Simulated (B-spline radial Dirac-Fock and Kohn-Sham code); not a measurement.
# X-ray scattering factor of Cl⁵⁺

System: the Cl⁵⁺ ion in the configuration [Ne] 3s1 3p1 (an excited configuration).

Calculated with an atomic code on a B-spline grid, using relativistic Hartree-Fock (Dirac-Fock) wave functions, averaged over the configuration. f₀ is the Fourier transform of the spherical electron density, S the Waller-Hartree incoherent function, and s = sin θ/λ.

```
s (Å⁻¹)      f₀       S
      0  12.000   0.000
   0.05  11.893   0.163
    0.1  11.589   0.602
   0.15  11.132   1.199
    0.2  10.580   1.831
   0.25   9.989   2.419
    0.3   9.404   2.938
   0.35   8.851   3.401
    0.4   8.341   3.832
   0.45   7.872   4.250
    0.5   7.437   4.663
    0.6   6.636   5.474
    0.7   5.892   6.242
    0.8   5.191   6.943
    0.9   4.544   7.565
      1   3.964   8.105
    1.1   3.458   8.565
    1.2   3.029   8.953
    1.4   2.381   9.546
    1.6   1.956   9.960
    1.8   1.681  10.260
      2   1.501  10.493
    2.5   1.242  10.924
      3   1.069  11.239
    3.5   0.915  11.474
      4   0.773  11.643
      5   0.536  11.839
      6   0.367  11.927
```

f₀ starts at the number of electrons, 12, and has fallen to half at s ≈ 0.69 Å⁻¹. The sum of ⟨r²⟩ over the electrons is 5.873 bohr².
